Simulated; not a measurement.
Zn22+, configuration [He] 2s2 2p4.

Method: scalar-relativistic Kohn-Sham, SCAN, spin-polarised, spherical densities, finite nucleus; open shells are filled with parallel spins first; meta-GGA in the generalised Kohn-Sham scheme; Fermi nuclear charge, rms radius 3.9283 fm; computed with a radial shooting solver on a logarithmic mesh with Libxc functionals.

Energy parts (hartree):
total: -1428.49079
kinetic: 1456.18515
electron-nucleus: -3040.61131
Hartree: 196.21240
exchange-correlation: -40.27704

Orbitals (lengths in bohr, moments of r in powers of bohr; r(max) is where P^2 peaks; r(90%) holds 90 % of the orbital's charge):
orbital  occ.  eigenvalue (hartree)   r(max)  r(90%)
1s up       1             -393.6409  0.03290  0.0897
1s down     1             -393.0654  0.03288  0.0895
2s up       1             -80.27081   0.1844   0.332
2s down     1             -79.41715   0.1850   0.333
2p up       3             -75.46003   0.1470   0.303
2p down     1             -74.35803   0.1478   0.305

The highest occupied level is 2p down at -2023.4 eV. For comparison, the ionisation energy in NIST's Atomic Spectra Database is 2085 eV (semi-empirical). In exact Kohn-Sham theory the highest level is minus the ionisation energy, but local and semilocal functionals leave it too shallow, through self-interaction and a potential that decays too fast; potentials with the right tail come closer. Spin moment in Bohr magnetons: 2.

Time and hardware: the calculation behind this took 0.07 s of wall time on one thread (processor not recorded).
